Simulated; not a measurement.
Pr XLI, configuration [Ne] 3s2 3p5 3d1 4s1 (not the ground configuration). All-electron calculation, Dirac Kohn-Sham, LDA (Slater exchange, Perdew-Wang correlation), spin-unpolarised, spherical densities, finite nucleus; open shells are shared between the two j in proportion to 2j + 1; Fermi nuclear charge, rms radius 4.8919 fm. Program: a radial shooting solver on a logarithmic mesh with Libxc functionals.

Spin-orbit splittings of the eigenvalues, e(l+1/2) - e(l-1/2), with zeta = 2 splitting/(2l+1) and mean radii in bohr:

shell  occ.  splitting (eV)  zeta (eV)  <r> j=l-1/2  <r> j=l+1/2
2p        6           490.1      326.7      0.08523      0.09134
3p        5           119.4      79.57       0.2384       0.2480
3d        1           28.12      11.25       0.2153       0.2183

Time and hardware: the run behind this took 0.08 s (wall time) on one thread (processor not recorded).
